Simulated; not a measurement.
Reactions of `F[CH]([SiH3])[ZnH]`.

Program: an electronic-structure code. Geometries: PBE0-D4/def2-TZVP. ΔE: electronic, gas phase. CBS: MP2 limit from def2 TZ/QZ plus the TZ coupled-cluster correction, frozen cores. This one scheme is used for every species. Double bonds are as drawn, so ΔE can hold a change between cis and trans. DFT in def2-TZVPP. For Sc outer-core shells are correlated without core-valence functions, which leaves a few kJ/mol of doubt a bond. Scalar relativity is left out up to krypton. One conformer a species, not always the lowest.

```csv
reaction,r2SCAN-D4 (eV),PBE-D4 (eV),HF/CBS(def2) (eV)
`F[CH]([SiH3])[ZnH]` + `[AlH2][SiH3]` → `[AlH2][SiH2][ZnH]` + `FC[SiH3]`,-0.65,-0.67,-0.67
`F[CH]([SiH3])[ZnH]` + `[OH][Sc]([F])[Cl]` → `[F][Sc]([Cl])[O][SiH3]` + `F[CH2][ZnH]`,-1.15,-1.02,-1.48
`F[CH]([SiH3])[ZnH]` + `N[SiH3]` → `[SiH3]N[SiH3]` + `F[CH2][ZnH]`,-0.59,-0.53,-0.79
`F[CH]([SiH3])[ZnH]` + `B[SiH2]C` → `C[SiH2][BH][ZnH]` + `FC[SiH3]`,-0.11,-0.14,-0.13
`F[CH]([SiH3])[ZnH]` + fluoromethane → `F[CH2][ZnH]` + `FC[SiH3]`,0.17,0.16,0.12
`F[CH]([SiH3])[ZnH]` + `C/N=C\N` → `C/N=C/N[SiH3]` + `F[CH2][ZnH]`,-0.67,-0.62,-0.87
`F[CH]([SiH3])[ZnH]` + `[OH][Sc]([F])[F]` → `[F][Sc]([F])[O][SiH3]` + `F[CH2][ZnH]`,-1.16,-1.03,-1.50
`F[CH]([SiH3])[ZnH]` + HCl → `FC([SiH3])Cl` + `[ZnH2]`,0.33,0.33,0.24
`F[CH]([SiH3])[ZnH]` + `B[SiH](O)[SiH3]` → `B[SiH]([SiH3])O[SiH3]` + `F[CH2][ZnH]`,-1.10,-0.97,-1.43
`F[CH]([SiH3])[ZnH]` + `CCBS` → `[SiH3]CBS` + `C[CH](F)[ZnH]`,-0.38,-0.36,-0.32
```

Task: Give the CCSD(T)/CBS values in the same order. (Best estimate.)

Result: The calculation gave: -0.62, -1.22, -0.64, -0.11, 0.17, -0.73, -1.22, 0.39, -1.15, -0.36 eV.

Largest T1 diagnostic: 0.017, for `[OH][Sc]([F])[F]`.

Wall-clock times of runs on species here (2 to 14 atoms): PBE-D4/def2-TZVPP single point (24 runs), 0.25 to 4.2 s each on 2 to 4 threads; PBE0-D4/def2-TZVP vibrational analysis (20 runs), 1.5 s to 4.3 min each on 2 to 4 threads, plus one NVIDIA H100 GPU for one of the runs. They ran on various AMD EPYC, Arm Neoverse and Intel Xeon processors (where recorded). Some hosts and some GPUs were shared with other jobs. The program was a development build.
